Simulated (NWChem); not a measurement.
```
              SMILES   formula  geometry optimised at
-  -----------------  --------  ---------------------
A    O[SiH2]O[SiH2]F  Si2H5O2F          PBE0/def2-SVP
B  F[Si@H](O)[SiH2]O  Si2H5O2F          PBE0/def2-SVP
C   O[SiH]([SiH2]F)O  Si2H5O2F          PBE0/def2-SVP
D        FB1C(CC1)=O   C3H4BFO          PBE0/def2-SVP
```

Question: Rank by dipole moment, lowest first, as NWChem gives it at PBE/def2-SVP. Flexible species stand in one conformer each, which need not be the lowest.

Answer: A (0.93 D), B (1.59 D), D (2.64 D), C (3.18 D)
